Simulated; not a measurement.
Bh36+, 71 electrons, occupied as [Kr] 4d10 4f14 5s1 5p6 5d(3/2: 4, 5/2: 0) (not the ground configuration). Method: Dirac Kohn-Sham, PBE, spin-unpolarised, spherical densities, finite nucleus; Fermi nuclear charge, rms radius 5.97 fm (estimated from 0.836 A^(1/3) + 0.57 fm); computed with a radial shooting solver on a logarithmic mesh with Libxc functionals.

Radial electron density D(r) = 4 pi r^2 rho(r):

| r (bohr) | D(r) (e/bohr) |
|---|---|
| 0.001983 | 106.6 |
| 0.002582 | 130.9 |
| 0.003336 | 153.9 |
| 0.004343 | 173.4 |
| 0.005656 | 184.3 |
| 0.007306 | 183.7 |
| 0.009513 | 173.0 |
| 0.01239 | 160.3 |
| 0.016 | 158.9 |
| 0.02083 | 177.2 |
| 0.02713 | 204.8 |
| 0.03533 | 213.6 |
| 0.04563 | 192.8 |
| 0.05942 | 175.7 |
| 0.07737 | 197.8 |
| 0.09995 | 213.2 |
| 0.1301 | 171.6 |
| 0.1695 | 141.1 |
| 0.2189 | 159.5 |
| 0.285 | 134.4 |
| 0.3712 | 71.96 |
| 0.4833 | 43.72 |
| 0.6243 | 24.66 |
| 0.8129 | 5.931 |
| 1.059 | 0.4425 |
| 1.367 | 0.008785 |

D(r) has 4 maxima, at r = 0.00633, 0.0331, 0.0953, 0.230 bohr, and minima at 0.0144, 0.0589, 0.167 bohr, inside which lie 2.19, 10.71, 30.27 electrons.

The run behind this took 0.12 s of wall time on one thread (processor not recorded).
